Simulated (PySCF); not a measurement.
C₂H₂Cl₂, SMILES Cl/C=C/Cl (connectivity only; charge and spin as stated), charge +1, multiplicity 2. Atoms are numbered in the order given.

```xyz
6

Cl    -0.0560     2.0912     0.0000
C      0.4590     0.5269     0.0000
C     -0.4590    -0.5269     0.0000
Cl     0.0560    -2.0912     0.0000
H      1.5427     0.3488     0.0000
H     -1.5427    -0.3488     0.0000
```
Charge +1, spin multiplicity 2.

The structure is a stationary point at PBE0-D3(BJ)/def2-SVP. The spin state was assumed, not searched.

The numbers are results of B3LYP/pcH-1 (PySCF), not measurements.

Unrestricted Kohn–Sham, ⟨S²⟩ = 0.752. Hyperfine tensors hold the contact and dipolar terms, without spin-orbit corrections.

**Question.** Estimate the hyperfine couplings. (An estimate is asked for; the answer gives what the named calculation found.)

**Answer.** 
```tsv
nucleus	A(iso) (MHz)	A(iso) (G)	dipolar principal values (MHz)
35Cl no. 1	10.1	3.6	-49.1, -46.2, 95.2
13C no. 2	16.0	5.7	-28.5, -25.9, 54.4
13C no. 3	16.0	5.7	-28.5, -25.9, 54.4
35Cl no. 4	10.1	3.6	-49.1, -46.2, 95.2
1H no. 5	-23.3	-8.3	-11.2, -4.6, 15.8
1H no. 6	-23.3	-8.3	-11.2, -4.6, 15.8
```

**Question.** And the g tensor (effective nuclear charges for spin-orbit coupling, GIAO)? (An estimate is asked for; the answer gives what the named calculation found.)

**Answer.** principal values 2.0017, 2.0167, 2.0407; isotropic 2.0197.
